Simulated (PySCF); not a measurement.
Deuteron quadrupole couplings in `CN[C@H]([SiH3])[SiH2]F`

C2H10FNSi2.
Numbering: `[CH3:1][NH:2][C@H:3]([SiH3:4])[SiH2:5][F:6]` (hydrogens: H7, H8, H9 on C1; H10 on N2; H11 on C3; H12, H13, H14 on Si4; H15, H16 on Si5)

Geometry (GFN2-xTB, Å), atoms numbered from 1 in this order:
```
atom  x, y, z in Å
C1    -1.751   -1.205    0.189
N2    -0.331   -1.032    0.415
C3     0.294    0.025   -0.389
Si4    2.165   -0.342   -0.266
Si5   -0.234    1.808    0.038
F6    -1.729    2.095   -0.509
H7    -1.908   -1.444   -0.863
H8    -2.103   -2.042    0.791
H9    -2.352   -0.318    0.433
H10   -0.163   -0.853    1.400
H11    0.000   -0.175   -1.427
H12    2.383   -1.731   -0.659
H13    2.914    0.573   -1.131
H14    2.593   -0.140    1.122
H15   -0.360    1.983    1.480
H16    0.574    2.810   -0.636
```

Level: PBE0/pcSseg-1 (PySCF, non-relativistic); Q(2H) = 0.00286 b; rigid geometry, the same for H and D, with no vibrational averaging.

Problem. Rank these positions by the coupling χzz of a deuteron there, largest first.
A. H9 (methyl hydrogen)
B. H8 (methyl hydrogen)
C. H10 (N–H hydrogen)
D. H11 (methine hydrogen)
E. H16 (Si–H hydrogen)

Solution. C (263 kHz), B (207 kHz), D (201 kHz), A (193 kHz), E (112 kHz).

Problem. What are Vzz, η and χzz (234.96 MHz × Q × Vzz) at all hydrogens?

Solution. 
```tsv
atom	bonded to	bond length (Å)	Vzz (au)	η	χzz (kHz)
H7	C1	1.090	0.3052	0.06	205
H8	C1	1.090	0.3080	0.05	207
H9	C1	1.098	0.2865	0.08	193
H10	N2	1.015	0.3915	0.19	263
H11	C3	1.097	0.2996	0.08	201
H12	Si4	1.460	0.1663	0.02	112
H13	Si4	1.465	0.1615	0.02	109
H14	Si4	1.466	0.1609	0.03	108
H15	Si5	1.458	0.1635	0.01	110
H16	Si5	1.452	0.1666	0.02	112
```

Problem. Average by the element that carries the hydrogen.

Solution. on C: 201 kHz over 4 positions, mean bond length 1.094 Å; on N: 263 kHz over 1 position, mean bond length 1.015 Å; on Si: 110 kHz over 5 positions, mean bond length 1.460 Å.

Problem. How does χzz go with the bond length over the 5 Si–H bonds?

Solution. A straight-line fit has a slope of -2.7 kHz for each 0.01 Å, with a correlation coefficient of -0.86, over lengths from 1.452 to 1.466 Å. The longer bonds have the smaller couplings here.

Isolated species at its GFN2-xTB geometry (one conformer only). GFN2-xTB bond lengths can be off by several hundredths of an ångström, more for odd bonds, and the gradients follow them. A larger basis could move these couplings by a tenth or more.

These values come from a run that also computed NMR shieldings. On one thread, Arm Neoverse N1 (aarch64), shared host, this took 33 s and 0.70 GiB of memory at its peak.
